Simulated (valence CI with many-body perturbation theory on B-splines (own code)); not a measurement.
Basis-set convergence for No95+

Calculated by relativistic CI+MBPT: five valence electrons over a frozen Dirac-Fock core [He], radial functions for each j: 9 s, 9 p, 8 d, 6 f, 3 g, 1 h, with the one-electron correlation potential Σ1 (screened to all orders), the two-electron term Σ2, the three-electron term Σ3, Breit, model QED; selected single and double excitations, second order for the rest, scaled by the run's own slope (own B-spline code, finite nucleus).

The last digits are not significant, and no measured levels were compared; by estimate large intervals hold to a few tenths of a per cent, small ones and those within an open d or f shell to about a per cent. Among the levels kept, up to 1700 cm⁻¹ of a level comes from second order outside the variational space, and about a tenth of that is noise between levels of different J, which matters for small intervals.

The reference run has the lowest level (2s^2 2p1/2^2 2p3/2) J=3/2 and an ionisation energy of 33196.2 eV. Its largest variational space holds 20000 state functions.

Levels are named by their leading jj configuration (3d3/2^4 stands for four electrons in 3d with j = 3/2), which in mixed levels can hold well under half, so a name can repeat and another be missing. Letters in brackets count levels of one name in rising energy.

Changed runs:
A. basis 6 s, 6 p, 5 d, 3 f, 1 g
B. basis 5 s, 5 p, 4 d, 2 f

Excitation energies of the reference run in × 10³ cm⁻¹, and shifts in cm⁻¹:

```
                       Level  Reference       A       B
  (2s^2 2p1/2 2p3/2^2) J=3/2      53847    +808    +510
  (2s^2 2p1/2 2p3/2^2) J=5/2      53985   +1131   +1169
  (2s^2 2p1/2 2p3/2^2) J=1/2      54754    +758    +726
  (2s 2p1/2^2 2p3/2^2) J=5/2      58600     +31    -800
  (2s 2p1/2^2 2p3/2^2) J=1/2      59994    -275   -1051
  (2s 2p1/2^2 2p3/2^2) J=3/2      60011     +42    -477
        (2s^2 2p3/2^3) J=3/2     108884   +1295   +1002
(2s 2p1/2 2p3/2^3) J=3/2 [a]     112923    +309    -726
    (2s 2p1/2 2p3/2^3) J=5/2     113255    +974    +272
    (2s 2p1/2 2p3/2^3) J=1/2     114266    +723     +11
(2s 2p1/2 2p3/2^3) J=3/2 [b]     114267    +812    +294
     (2p1/2^2 2p3/2^3) J=3/2     119519    -588   -1772
      Ionisation energy (eV)    33196.2  +0.035  -0.044
```

Timing: 3 timed runs behind this took 10 to 24 s of wall time each, on one thread of Arm Neoverse V1. The hosts were shared with other jobs.
